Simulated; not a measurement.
The numbers below are computed, except where a source is named.
Rn0.5+, 85.5 electrons, occupied as [Ar] 3d10 4s(up 1, down 0.5) 4p6 4d10 4f14 5s2 5p6 5d10 6s2 6p6 (fractional occupations, a model configuration). Level of theory: scalar-relativistic Kohn-Sham, PBE, spin-polarised, spherical densities, finite nucleus; Fermi nuclear charge, rms radius 5.6915 fm (a radial shooting solver on a logarithmic mesh with Libxc functionals).

Radial electron density D(r) = 4 pi r^2 rho(r):

```
   r/bohr * D(r) (the largest magnitude, 161, reaches the edge; | marks zero)
 0.001938 |            *
 0.002627 |                 *
  0.00356 |                        *
 0.004787 |                               *
 0.006487 |                                     *
 0.008792 |                                        *
  0.01182 |                                        *
  0.01602 |                                     *
  0.02154 |                                    *
  0.02919 |                                           *
  0.03956 |                                                     *
  0.05319 |                                                      *
  0.07209 |                                             *
   0.0977 |                                              *
   0.1314 |                                                    *
    0.178 |                                        *
   0.2393 |                              *
   0.3244 |                                    *
   0.4396 |                         *
    0.591 |            *
    0.801 |         *
    1.077 |     *
     1.46 |  *
    1.978 | *
    2.659 |*
    3.604 *
    4.885 *
    6.567 *
```

D(r) has 4 maxima, at r = 0.00976, 0.0464, 0.129, 0.324 bohr, and minima at 0.0193, 0.0826, 0.234 bohr, inside which lie 1.87, 10.94, 30.21 electrons.

Cost: the run behind this took 0.37 s of wall time on one thread (processor not recorded).
